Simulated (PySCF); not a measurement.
C₇H₅NOS, SMILES c1oc(-c2nccs2)cc1. Heavy atoms are numbered as in [cH:1]1[cH:2][o:3][c:4](-[c:5]2[n:6][cH:7][cH:8][s:9]2)[cH:10]1. Hydrogens are named by the atom that carries them.

Coordinates come from a B3LYP-D3(BJ)/def2-SVP optimisation. One conformer was computed; it need not be the lowest.

Level of theory: PBE/def2-SVP in PySCF.

ESP charges are fitted to the potential on shells at 1.4 to 2.0 van der Waals radii. Atomic charges (e), one atom of each kind:

```
atom      ESP fit  Löwdin  Mulliken  meta-Löwdin    IAO
--------  -------  ------  --------  -----------  -----
C1 (CH)     -0.26   -0.07     -0.02        -0.16  -0.20
C2 (CH)     -0.01    0.03      0.12         0.04   0.01
O3          -0.12    0.03     -0.18        -0.22  -0.21
C4           0.03   -0.01       ___         0.14   0.14
C5           0.34   -0.16       ___         0.00  -0.02
N6          -0.43   -0.10       ___        -0.25  -0.27
C7 (CH)      0.09   -0.04      0.07        -0.04  -0.06
C8 (CH)     -0.29   -0.21       ___        -0.25  -0.33
S9           0.00    0.42       ___         0.24   0.31
C10 (CH)    -0.10   -0.05     -0.06        -0.15  -0.19
H on C1      0.17    0.04      0.01         0.12   0.16
H on C2      0.15    0.03      0.02         0.13   0.17
H on C7      0.11    0.03       ___         0.12   0.16
H on C8      0.20    0.03      0.04         0.13   0.17
H on C10     0.13    0.04       ___         0.13   0.17
```

Q: Fill in the missing entries. (Estimate from the structure and the level; the computed values follow.)

A: 
- C4, Mulliken: 0.20
- C5, Mulliken: -0.17
- N6, Mulliken: -0.09
- C8 (CH), Mulliken: -0.09
- S9, Mulliken: 0.13
- H on C7, Mulliken: 0.01
- H on C10, Mulliken: 0.01

Computed Mayer and Wiberg (Löwdin basis) orders of the bonds:
```tsv
bond	Mayer	Wiberg
C1–C2	1.50	1.63
C2–O3	1.14	1.31
O3–C4	1.18	1.27
C4–C5	1.07	1.18
C5–N6	1.72	1.71
N6–C7	1.35	1.44
C7–C8	1.53	1.65
C5–S9	1.09	1.26
C8–S9	1.16	1.32
C1–C10	1.22	1.31
C4–C10	1.48	1.53
```
